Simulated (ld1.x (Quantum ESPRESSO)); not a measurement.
## californium: excitation energies, all-electron against TM

Cf (Z = 98), norm-conserving Troullier–Martins (Kleinman–Bylander form), made with ld1.x (Quantum ESPRESSO) 7.5 (Wu–Cohen, scalar-relativistic). Core [Xe] 4f14 5d10 5f9, reference 6s2 6p6 6d1 7s0 7p0 (charge +2). Waves: 6s (bound): rc 1.90 bohr; 6p (bound): rc 1.95 bohr; 6d (bound): rc 2.05 bohr. Local part: all-electron potential smoothed inside 1.90 bohr (lloc = -1). Core correction: none.

Energies are relative to the spin-unpolarised reference configuration 6s2 6p6 6d1 7s0 7p0; without spin polarisation the order of configurations can differ from experiment.

(1) Give the all-electron excitation energy and the error of the potential for: 6s2 6p6 6d1 7s2 7p0; 6s2 6p6 6d1 7s1 7p0; 6s2 6p6 6d0 7s0 7p0; 6s1 6p6 6d1 7s2 7p0; 6s2 6p6 6d1 7s1 7p1; 6s2 6p6 6d2 7s0 7p0; 6s2 6p6 6d1 7s0 7p2.

Answers

(1)

```json
{"valence configuration": "6s2 6p6 6d1 7s2 7p0", "charge": "0", "ΔE all-electron (eV)": "-20.527", "error AE − PS (meV)": "+384"}
{"valence configuration": "6s2 6p6 6d1 7s1 7p0", "charge": "+1", "ΔE all-electron (eV)": "-13.129", "error AE − PS (meV)": "+221"}
{"valence configuration": "6s2 6p6 6d0 7s0 7p0", "charge": "+3", "ΔE all-electron (eV)": "18.850", "error AE − PS (meV)": "-33"}
{"valence configuration": "6s1 6p6 6d1 7s2 7p0", "charge": "+1", "ΔE all-electron (eV)": "45.084", "error AE − PS (meV)": "+350"}
{"valence configuration": "6s2 6p6 6d1 7s1 7p1", "charge": "0", "ΔE all-electron (eV)": "-16.713", "error AE − PS (meV)": "+265"}
{"valence configuration": "6s2 6p6 6d2 7s0 7p0", "charge": "+1", "ΔE all-electron (eV)": "-10.620", "error AE − PS (meV)": "+1.4"}
{"valence configuration": "6s2 6p6 6d1 7s0 7p2", "charge": "0", "ΔE all-electron (eV)": "-12.680", "error AE − PS (meV)": "+139"}
```

Timing: the run behind this took 2.7 s (wall time) on one thread (processor not recorded).
